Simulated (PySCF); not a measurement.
# Broadened absorption spectrum of C6H15Cl3SSi2

Species: C6H15Cl3SSi2.
Atom-mapped SMILES: `[CH3:1][C:2]([CH3:3])([CH3:4])[S:5][Si@:6]([CH3:7])([Cl:8])[Si:9]([CH3:10])([Cl:11])[Cl:12]` (hydrogens: H13, H14, H15 on C1; H16, H17, H18 on C3; H19, H20, H21 on C4; H22, H23, H24 on C7; H25, H26, H27 on C10)

Theory: TDDFT PBE0/def2-SVPD, vertical, gas phase, core orbitals frozen in the response in PySCF. The structure is a single PBE0-D3(BJ)/def2-SVP conformer in the gas phase; no vibrational or solvent corrections. Torsions of this conformer, `[CH3:1][C:2]([CH3:3])([CH3:4])[S:5][Si@:6]([CH3:7])([Cl:8])[Si:9]([CH3:10])([Cl:11])[Cl:12]`: C1–C2–S5–Si6 -155°, C2–S5–Si6–C7 75°, S5–Si6–Si9–C10 -31°.

Each state is given a Gaussian of 0.3 eV full width at half maximum, with ε(max) = 2.175×10⁸ f / Δν̃ (Δν̃ the width in cm⁻¹). The width is an assumption, not a result. The curve ends short of the highest state used, and states not computed would add to its high-energy end.

| E (eV) | ε (L mol⁻¹ cm⁻¹) |
| --- | --- |
| 4.53 | 0 |
| 4.59 | 0 |
| 4.64 | 1 |
| 4.70 | 4 |
| 4.75 | 9 |
| 4.80 | 17 |
| 4.86 | 30 |
| 4.91 | 40 |
| 4.96 | 47 |
| 5.02 | 46 |
| 5.07 | 38 |
| 5.13 | 25 |
| 5.18 | 15 |
| 5.23 | 9 |
| 5.29 | 9 |
| 5.34 | 23 |
| 5.39 | 67 |
| 5.45 | 220 |
| 5.50 | 519 |
| 5.55 | 1095 |
| 5.61 | 2335 |
| 5.66 | 3922 |
| 5.72 | 6349 |
| 5.77 | 8374 |
| 5.82 | 9792 |
| 5.88 | 10035 |
| 5.93 | 8984 |
| 5.98 | 7281 |
| 6.04 | 5281 |
| 6.09 | 4192 |
| 6.15 | 3850 |
| 6.20 | 4389 |
| 6.25 | 5580 |
| 6.31 | 7442 |
| 6.36 | 8743 |
| 6.41 | 9268 |

(1) Locate the maxima and give the states behind the curve.

(2) On this curve, what absorbance would a 10⁻³ mol/L sample give at 254 nm over a 1 cm path?

(3) Coming from long wavelengths, where does ε first pass 100 L mol⁻¹ cm⁻¹?

Answers

(1) 249 nm (4.98 eV), ε about 48, made up of S1 (100%); 212 nm (5.86 eV), ε about 10000, made up of S3 (89%); 193 nm (6.41 eV), ε about 9300, made up of S5 (24%) and S6 (68%) (ε in L mol⁻¹ cm⁻¹; maxima over ε = 5, shares over 10%). The states used: S1 4.98 eV (f 0.0005); S2 5.72 eV (f 0.018); S3 5.86 eV (f 0.101); S4 6.11 eV (f 0.020); S5 6.35 eV (f 0.028); S6 6.42 eV (f 0.071); S7 6.58 eV (f 0.014); S8 6.77 eV (f 0.050); S9 6.92 eV (f 0.017); S10 7.01 eV (f 0.0064).

(2) 254 nm is 4.881 eV, where ε is about 34 L mol⁻¹ cm⁻¹, so A = ε c l ≈ 0.034 (Beer–Lambert, with the gas-phase spectrum and the assumed width).

(3) At about 229 nm (5.41 eV), 0.43 eV above S1.

The TDDFT PBE0/def2-SVPD run behind this (27 atoms in its input) took 2.4 min on 2 threads of Intel Xeon Platinum 8488C, with a peak memory of 2.5 GiB. The host was shared with other jobs.
